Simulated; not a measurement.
The gradient vanishes at this geometry of F3H3Si3.

```xyz
9

F      0.7889     2.3709     0.1763
Si     0.4698     0.8072     0.0288
Si    -1.7463     0.1644     0.2746
Si     1.9630    -0.6615    -0.3658
F     -1.7282    -1.4257     0.0777
F      3.5228    -0.3978    -0.5608
H     -2.6301     0.7629    -0.7554
H     -2.2834     0.4727     1.6223
H      1.6434    -2.0932    -0.4978
```
Charge 0, spin multiplicity 1.

**Question.** Is this stationary point a minimum or a saddle point for PBE0/def2-TZVP, restricted as run? Give the evidence from the Hessian.

**Answer.** First-order saddle, 177i cm⁻¹. Modes (cm⁻¹): 177i, 47, 56, 124, 126, 211, 260, 352, 417, 539, 587, 689 (the lowest ones). The lowest imaginary mode moves mainly H9. Stepping along it and relaxing lowers the energy by 16.60 kJ/mol: the bonds are kept (that point against this one: Si–Si 2.22/2.36 against 2.13/2.32 Å; sorted bond angles differing by up to 15°; F–Si–Si–Si torsions 38/159° against 0/180°), and the point group is then C1 (minimum). Another start of this set ends 85.6 kJ/mol lower than the final point (F[Si@H]1[SiH2][Si]1(F)F; C1).
